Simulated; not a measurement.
Os II, configuration [Kr] 4d10 4f14 5s2 5p5 5d6 6s1 6p1 (not the ground configuration). Calculated with a radial shooting solver on a logarithmic mesh with Libxc functionals: Dirac Kohn-Sham, exchange-only LDA, spin-unpolarised, spherical densities, point nucleus; open shells are shared between the two j in proportion to 2j + 1.

Normalised radial functions P(r) = r R(r) (large component), r in bohr:

```
   r/bohr * 6s1/2 (the largest magnitude, 0.703, reaches the edge; | marks zero)
 0.001048                             |*
 0.001432                             |*
 0.001957                             | *
 0.002673                             | *
 0.003652                             | *
 0.004989                             |  *
 0.006761                             |  *
 0.009237                             |  *
  0.01262                             | *
  0.01724                             |*
  0.02355                            *|
  0.03217                          *  |
  0.04396                         *   |
  0.05957                         *   |
  0.08138                             *
   0.1112                             |   *
   0.1519                             |     *
   0.2075                             |*
   0.2835                      *      |
   0.3873                     *       |
   0.5249                             | *
   0.7171                             |            *
   0.9796                             |         *
    1.338                      *      |
    1.828      *                      |
    2.498  *                          |
    3.412          *                  |
    4.625                    *        |
    6.318                           * |
    8.632                             *
    11.79                             *
```

6s1/2: eigenvalue -14.562 eV, 5 radial nodes at r = 0.0210, 0.0840, 0.217, 0.495, 1.19 bohr, <r> = 2.66 bohr, 90 % of the charge inside 3.87 bohr.

The calculation behind this took 0.26 s of wall time on one thread of Arm Neoverse N1. The host was shared, so the time is rough.
